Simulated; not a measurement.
All-electron atom: the francium ion Fr79+ in [He] 2s2 2p4.

All-electron calculation, Dirac Kohn-Sham, BLYP, spin-unpolarised, spherical densities, finite nucleus; open shells are shared between the two j in proportion to 2j + 1; Fermi nuclear charge, rms radius 5.6951 fm. Program: a radial shooting solver on a logarithmic mesh with Libxc functionals.

Energy parts (hartree):
| part | energy |
|---|---|
| total | -14225.6863 |
| kinetic | 17961.9672 |
| electron-nucleus | -32736.6906 |
| Hartree | 691.2235 |
| exchange-correlation | -142.1864 |

Orbitals (lengths in bohr, moments of r in powers of bohr; <r^-3> diverges for s and p1/2):
| orbital | occ. | eigenvalue (hartree) | <r^2> | <r^-3> |
|---|---|---|---|---|
| 1s1/2 | 2 | -4044.346 | 0.0003045 | - |
| 2s1/2 | 2 | -976.0979 | 0.004332 | - |
| 2p1/2 | 1.33333 | -958.9988 | 0.002986 | - |
| 2p3/2 | 2.66667 | -845.6753 | 0.004050 | 30750 |
| 3s1/2 | 0 | -409.5233 | 0.02438 | - |
| 3p1/2 | 0 | -403.4554 | 0.02130 | - |
| 3p3/2 | 0 | -371.8238 | 0.02569 | 9261 |

The highest occupied level is 2p3/2 at -23012 eV. The density falls to 0.001 e/bohr^3 at r = 0.26 bohr.

Time and hardware: the calculation behind this took 0.05 s (wall time) on one thread (processor not recorded).
